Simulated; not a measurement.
The numbers below are computed, except where a source is named.
Ba I, configuration [Xe] 6s2.

Level of theory: non-relativistic Kohn-Sham, PBE, spin-unpolarised, spherical densities, point nucleus; relativity is left out, which matters for an element this heavy (a radial shooting solver on a logarithmic mesh with Libxc functionals).

Energy parts (hartree):
| part | energy |
|---|---|
| total | -7885.7312 |
| kinetic | 7883.0425 |
| electron-nucleus | -18675.8034 |
| Hartree | 3098.3032 |
| exchange-correlation | -191.2735 |

Orbitals (lengths in bohr, moments of r in powers of bohr):
orbital  occ.  eigenvalue (hartree)      <r^2>
1s          2             -1307.051  0.0009841
2s          2             -201.0022    0.01590
2p          6             -189.6589    0.01190
3s          2             -42.40377     0.1070
3p          6             -37.55263     0.1016
3d         10             -28.52463    0.08405
4s          2              -8.28252     0.5582
4p          6              -6.51159     0.6024
4d         10              -3.43300     0.7349
5s          2              -1.15404      3.276
5p          6              -0.69640      4.256
5d          0              -0.09576      13.32
6s          2              -0.11519      27.65
6p          0              -0.04981      46.29

The highest occupied level is 6s at -3.134 eV. Virial ratio -V/T = 2.00034.

Time and hardware: the calculation behind this took 0.11 s on one thread (processor not recorded).
